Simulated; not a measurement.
Results at the PBE0-D4/def2-TZVP geometry: ideal-gas entropy at 298 K and 1 bar (rigid rotor, harmonic PBE0-D4/def2-TZVP) 290 J/(mol·K); size of the dipole moment (B3LYP/def2-TZVPP) 1.50 D; size of the dipole moment (ωB97M-V/def2-TZVPP) 1.62 D.

Question: Which molecule gave them?
A. `[Cl][Al][Cl]`•
B. `C[O][Al][CH3]`•
C. `[O][Al]([F])[Cl]`•
D. `[CH2][Al]([CH3])[OH]`•

Answer: A. The others give `[CH2][Al]([CH3])[OH]`•: 354, 1.37, 1.39; `[O][Al]([F])[Cl]`•: 312, 0.64, 0.57; `C[O][Al][CH3]`•: 355, 1.11, 1.04.

B3LYP here is the variant with VWN-RPA as its local correlation; programs differ in this.

Wall-clock times of runs on species here: PBE0-D4/def2-TZVP vibrational analysis (4 runs), 12 s to 1.7 min each. They ran on 2 to 4 threads (processor not recorded). Development build of the program.
